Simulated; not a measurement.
The numbers below are computed, except where a source is named.
Species: Sg4+. Configuration: [Rn] 5f14 6d2. Code: a radial shooting solver on a logarithmic mesh with Libxc functionals. Model: Dirac Kohn-Sham, PW91, spin-unpolarised, spherical densities, finite nucleus; open shells fill j = l - 1/2 first; Fermi nuclear charge, rms radius 5.97 fm (estimated from 0.836 A^(1/3) + 0.57 fm).

Normalised radial functions P(r) = r R(r) (large component), r in bohr:

r	5f5/2
0.00102	0.0000
0.001622	0.0000
0.002559	0.0000
0.004069	0.0000
0.006472	0.0001
0.01021	0.0005
0.01624	0.0024
0.02583	0.0108
0.04075	0.0433
0.06481	0.1489
0.1031	0.3878
0.1626	0.6439
0.2586	0.4317
0.4113	-0.5034
0.649	-1.1818
1.032	-0.8957
1.642	-0.3332
2.59	-0.0586
4.119	-0.0031
6.551	0.0000

5f5/2: eigenvalue -71.533 eV, 1 radial node at r = 0.329 bohr, <r> = 0.849 bohr, 90 % of the charge inside 1.31 bohr.

The calculation behind this took 0.2 s (wall time) on one thread (processor not recorded).
